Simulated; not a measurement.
Series Nb(S)X3: binding per atom (eV) at several levels, gas phase, relaxed structures. Core potentials for Nb in the def2 sets, no spin–orbit coupling. Binding counts from free atoms in the multiplicity of their measured ground term, without zero-point energy. Names give formal oxidation states. The structures are stationary points that may keep the symmetry of their start.

```
                species    state          geometry  PBE-D4/def2-SVP  PBE-D4/def2-TZVP  r2SCAN-D4/def2-TZVP  PBE0-D4/def2-SVP  PBE0-D4/def2-TZVP
     NbS(OH)3 (NbSO3H3)  singlet  PBE0-D4/def2-SVP             4.56              4.51                 4.37              4.30               4.27
  NbS(OMe)3 (C3H9NbO3S)  singlet   PBE-D4/def2-SVP             4.41              4.35                 4.24              4.26               4.20
 NbS(OEt)3 (C6H15NbO3S)  singlet   PBE-D4/def2-SVP             4.42              4.36                 4.26              4.30               4.25
NbS(OiPr)3 (C9H21NbO3S)  singlet   PBE-D4/def2-SVP             4.43              4.37                 4.28              4.33               4.28
```

Question: Estimate the rows for NbSCl3 (singlet, PBE-D4/def2-SVP geometry); NbSF3 (singlet, PBE-D4/def2-SVP geometry).

Answer: 
```tsv
species	state	geometry	PBE-D4/def2-SVP	PBE-D4/def2-TZVP	r2SCAN-D4/def2-TZVP	PBE0-D4/def2-SVP	PBE0-D4/def2-TZVP
NbSCl3	singlet	PBE-D4/def2-SVP	4.16	4.11	3.96	3.89	3.86
NbSF3	singlet	PBE-D4/def2-SVP	5.18	5.05	4.83	4.75	4.67
```

Cost: 71 timed runs behind this (inputs of 5 to 35 atoms) needed 0.55 to 73 s of wall time each (median 9 s), on 2 to 4 threads of various AMD EPYC and Arm Neoverse processors, plus one NVIDIA H100 GPU for 33 of the runs. The hosts and some GPUs were shared with other jobs. The program was a development build.
